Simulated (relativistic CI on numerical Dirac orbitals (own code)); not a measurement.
Sensitivity of the levels of Lr⁸⁶⁺ to α and to the nuclear radius

Calculated at this level of theory: Dirac-Coulomb-Breit CI, KLI orbitals optimised for each configuration, derivatives by finite differences, unscaled Slater integrals, QED left out (own radial code, finite nucleus).

Configurations in the expansion (outside the closed core [Ne]): 3s2 3p5, 3s2 3p4 3d, 3s 3p6, 3s 3p5 3d, 3s 3p4 3d2, 3p6 3d, 3p5 3d2, 3p4 3d3. Double excitations out of closed p, d and f shells are left out; levels of such configurations are missing from the list, as are those of other unlisted configurations, and high levels can miss mixing partners.

With x = (α/α₀)² − 1 an excitation energy changes as ω = ω₀ + qx; K = 2q/ω₀ is the relative enhancement. Terms are leading LS components, so labels can repeat. The field-shift factor is F = δν/δ⟨r²⟩ for the transition from the lowest level.

Lowest level 3s2 3p5 2P°_3/2.

```
            Level  ω₀ (cm⁻¹)   q (cm⁻¹)      K  F (GHz/fm²)
3s2 3p4 3d 2D_3/2    2935766     362300  0.247          266
3s2 3p4 3d 4D_5/2    3021680     358400  0.237          276
3s2 3p4 3d 4P_1/2    3033096     370000  0.244          235
3s2 3p4 3d 2F_7/2    3034079     330200  0.218          281
3s2 3p4 3d 2D_3/2    3309722     374900  0.227          299
3s2 3p4 3d 2F_7/2    5871252  3.409e+06   1.16          702
3s2 3p4 3d 4F_9/2    5889556  3.395e+06   1.15          726
3s2 3p4 3d 2P_1/2    6016646  3.451e+06   1.15          570
3s2 3p4 3d 2D_5/2    6264994  3.444e+06    1.1          717
3s2 3p4 3d 2P_3/2    6357182  3.455e+06   1.09          721
3s2 3p4 3d 2D_5/2    6412413  3.457e+06   1.08          682
  3s2 3p5 2P°_1/2   14880064  2.341e+07   3.15       -23300
    3s 3p6 2S_1/2   17538848  2.403e+07   2.74       -75000
3s2 3p4 3d 4D_1/2   17711142  2.392e+07    2.7       -51200
3s2 3p4 3d 4F_3/2   17788665  2.372e+07   2.67       -22900
3s2 3p4 3d 4F_5/2   17862261   2.37e+07   2.65       -22800
3s2 3p4 3d 2G_7/2   17866078  2.366e+07   2.65       -22800
3s2 3p4 3d 2D_5/2   18292867  2.382e+07    2.6       -23100
3s2 3p4 3d 2P_3/2   18346110  2.384e+07    2.6       -23100
    3s 3p6 2S_1/2   18543390  2.411e+07    2.6       -59700
3s 3p5 3d 4P°_1/2   20606039  2.474e+07    2.4      -141000
3s2 3p4 3d 4D_7/2   20648840  2.681e+07    2.6       -22500
3s 3p5 3d 4P°_3/2   20744402  2.474e+07   2.39      -141000
```

At this charge energies of transitions that change n are usually good to better than 1 %, and those within a shell (Δn = 0) to a few per cent.
